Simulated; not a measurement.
Question: Coulomb parameter of the 4f shell of the neodymium ion Nd3+ in the model configuration [Xe] 4f2 6s1, as a second difference U = [E(n + 0.25) + E(n - 0.25) - 2 E(n)] / (0.25)^2 with all orbitals relaxed. "Bare": the charge of the atom changes with n. "Screened": the 6s shell takes up the change at fixed total charge, which measures U(4f,4f) + U(6s,6s) - 2 U(4f,6s). Method: Dirac Kohn-Sham, LDA (Slater exchange, Perdew-Wang correlation), spin-unpolarised, spherical densities, finite nucleus; open shells are shared between the two j in proportion to 2j + 1; Fermi nuclear charge, rms radius 4.9123 fm; computed with a radial shooting solver on a logarithmic mesh with Libxc functionals. Estimate both.

Answer: U(bare) = 19.277 eV, U(screened by 6s) = 8.248 eV.

Time and hardware: 5 timed runs behind this needed 0.15 s of wall time each, on one thread (processor not recorded).
